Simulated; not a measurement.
A structure relaxed at PBE-D4/def2-SVP, charge 0, singlet:

```xyz
31

Mo    0.705   -0.169   -0.382
O     1.681    0.650   -1.520
O     1.504   -1.638   -0.034
O    -0.991   -0.501   -1.085
C    -1.628   -1.365   -2.059
C    -1.508   -2.811   -1.565
C    -3.090   -0.911   -2.122
C    -0.923   -1.171   -3.407
H    -1.983   -3.508   -2.284
H    -0.444   -3.100   -1.451
H    -2.008   -2.929   -0.583
H    -3.566   -1.002   -1.126
H    -3.658   -1.533   -2.842
H    -3.153    0.147   -2.445
H     0.140   -1.481   -3.346
H    -0.957   -0.107   -3.713
H    -1.414   -1.778   -4.194
O     0.514    0.857    1.164
C     1.328    1.494    2.179
C     2.246    2.511    1.491
C     0.342    2.181    3.129
C     2.133    0.405    2.898
H     2.871    3.038    2.239
H     2.919    2.011    0.766
H     1.647    3.265    0.942
H    -0.263    2.931    2.582
H     0.886    2.695    3.946
H    -0.346    1.436    3.577
H     2.805   -0.121    2.191
H     1.455   -0.344    3.352
H     2.754    0.848    3.702
```

Task: Give its formula, name or SMILES.

Result: MoO2(OtBu)2 (C₈H₁₈MoO₄).

Task: Summarise the bond lengths by kind (pairs closer than 1.2 times the sum of covalent radii, bridged metal pairs left out).

Result: 6 × C–C 1.53 Å; 4 × Mo–O 1.71 to 1.87 Å; 2 × C–O 1.45 Å; 18 × C–H 1.11 Å. The metal has 4 neighbours: O 1.71 Å, O 1.71 Å, O 1.87 Å, O 1.87 Å.

In the def2 sets Mo takes a core potential; there is no spin–orbit coupling. The relaxation made no stability test and no search for a lower SCF solution.

Time and hardware: the PBE-D4/def2-SVP relaxation behind this (31 atoms in its input) took 73 s (wall time) on 4 threads of Arm Neoverse V1. The command was `dft run in.yaml --threads 4 --pin off --events-out ev --progress --plain --max-ram 6963MiB`. The host was shared with other jobs. The program was a development build.
